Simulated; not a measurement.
Q: Charge is removed step by step from the 4p down level of the actinium ion Ac55+, starting from [Ar] 3d10 4s2 4p(up 3, down 1). Code: a radial shooting solver on a logarithmic mesh with Libxc functionals. Model: scalar-relativistic Kohn-Sham, PBE, spin-polarised, spherical densities, finite nucleus; Fermi nuclear charge, rms radius 5.6697 fm. At the starting occupation the eigenvalue is -3443.5 eV. Estimate the energy to remove one whole electron from this level, the eigenvalue at the end, and how far E(n) bends from a straight line.

A: Delta-SCF 3475.2 eV; final eigenvalue -3511.6 eV; the deviation from the straight line is -8.525 eV at 0.5 electron removed, the largest on the grid computed. Slater's transition state (half an electron removed) gives 3477.6 eV. Integrating minus the eigenvalue over the occupation (Janak's theorem) gives 3477.6 eV. In this scalar-relativistic scheme the density is built from large components alone, so the theorem holds only approximately. The mean slope of the eigenvalue, de/dn, is 68.2 eV per electron. Ionisation energy of Ac55+ in the NIST Atomic Spectra Database: 3409 eV (theoretical).

Beside tabulated values, note that scalar-relativistic runs lack spin-orbit coupling.

Time and hardware: 5 timed runs behind this took 0.23 to 0.24 s of wall time each (median 0.23 s), on one thread (processor not recorded).
